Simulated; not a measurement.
All-electron atom: Rf1.8+ in [Rn] 5f14 6d1 7s(up 1, down 0.2) (fractional occupations, a model configuration).

All-electron calculation, scalar-relativistic Kohn-Sham, PBEsol, spin-polarised, spherical densities, point nucleus; open shells are filled with parallel spins first (spin-orbit coupling, left out, can overturn this in heavy ions). Program: a radial shooting solver on a logarithmic mesh with Libxc functionals.

Energy parts (hartree):
part                        energy
total                  -38515.3508
kinetic                 48591.9019
electron-nucleus      -100500.6784
Hartree                 13977.7993
exchange-correlation     -584.3737

Orbitals (lengths in bohr, moments of r in powers of bohr; r(max) is where P^2 peaks; r(90%) holds 90 % of the orbital's charge):
| orbital | occ. | eigenvalue (hartree) | r(max) | <1/r> | <r^4> | r(90%) |
|---|---|---|---|---|---|---|
| 1s up | 1 | -5816.773 | 0.006311 | 158.3 | 9.740e-08 | 0.0211 |
| 1s down | 1 | -5816.772 | 0.006311 | 158.3 | 9.740e-08 | 0.0211 |
| 2s up | 1 | -1143.490 | 0.03933 | 37.28 | 0.00001248 | 0.0739 |
| 2s down | 1 | -1143.489 | 0.03933 | 37.28 | 0.00001248 | 0.0739 |
| 2p up | 3 | -897.4381 | 0.03522 | 28.35 | 0.00001338 | 0.0752 |
| 2p down | 3 | -897.4373 | 0.03522 | 28.35 | 0.00001338 | 0.0752 |
| 3s up | 1 | -299.9653 | 0.1127 | 13.49 | 0.0004408 | 0.180 |
| 3s down | 1 | -299.9651 | 0.1127 | 13.49 | 0.0004408 | 0.180 |
| 3p up | 3 | -233.5988 | 0.1191 | 11.04 | 0.0005953 | 0.194 |
| 3p down | 3 | -233.5986 | 0.1191 | 11.04 | 0.0005953 | 0.194 |
| 3d up | 5 | -187.5472 | 0.09804 | 10.07 | 0.0004700 | 0.184 |
| 3d down | 5 | -187.5467 | 0.09804 | 10.07 | 0.0004700 | 0.184 |
| 4s up | 1 | -82.14467 | 0.2498 | 5.904 | 0.008420 | 0.373 |
| 4s down | 1 | -82.14401 | 0.2498 | 5.904 | 0.008420 | 0.373 |
| 4p up | 3 | -60.63416 | 0.2740 | 4.962 | 0.01276 | 0.414 |
| 4p down | 3 | -60.63348 | 0.2740 | 4.962 | 0.01276 | 0.414 |
| 4d up | 5 | -43.08598 | 0.2765 | 4.465 | 0.01558 | 0.437 |
| 4d down | 5 | -43.08520 | 0.2765 | 4.465 | 0.01558 | 0.437 |
| 4f up | 7 | -25.80001 | 0.2349 | 4.122 | 0.01513 | 0.436 |
| 4f down | 7 | -25.79932 | 0.2349 | 4.123 | 0.01513 | 0.436 |
| 5s up | 1 | -19.89591 | 0.5039 | 2.757 | 0.1312 | 0.738 |
| 5s down | 1 | -19.89465 | 0.5039 | 2.757 | 0.1312 | 0.738 |
| 5p up | 3 | -12.91525 | 0.5695 | 2.303 | 0.2311 | 0.851 |
| 5p down | 3 | -12.91417 | 0.5695 | 2.303 | 0.2311 | 0.851 |
| 5d up | 5 | -6.78186 | 0.6318 | 1.943 | 0.4322 | 0.997 |
| 5d down | 5 | -6.78057 | 0.6318 | 1.943 | 0.4317 | 0.997 |
| 5f up | 7 | -1.20247 | 0.7420 | 1.406 | 2.279 | 1.48 |
| 5f down | 7 | -1.19669 | 0.7416 | 1.411 | 2.184 | 1.47 |
| 6s up | 1 | -3.42077 | 1.043 | 1.176 | 3.007 | 1.62 |
| 6s down | 1 | -3.41190 | 1.043 | 1.179 | 2.968 | 1.61 |
| 6p up | 3 | -1.79224 | 1.282 | 0.8907 | 8.497 | 2.10 |
| 6p down | 3 | -1.77086 | 1.278 | 0.8973 | 8.207 | 2.08 |
| 6d up | 1 | -0.59103 | 1.858 | 0.5476 | 63.54 | 3.50 |
| 6d down | 0 | -0.54528 | 1.824 | 0.5543 | 64.10 | 3.50 |
| 7s up | 1 | -0.68867 | 2.566 | 0.4382 | 120.5 | 4.08 |
| 7s down | 0.2 | -0.63570 | 2.567 | 0.4344 | 128.0 | 4.15 |

The highest occupied level is 6d up at -16.083 eV. Spin moment in Bohr magnetons: 1.8. Summed over all electrons, <r^2> = 60.82 bohr^2, which gives a Langevin (diamagnetic) susceptibility term of -48.2 x 10^-6 cm^3/mol. The density falls to 0.001 e/bohr^3 at r = 4.17 bohr.

Cost: the run behind this took 0.58 s on one thread of Arm Neoverse N1. The host was shared with other jobs.
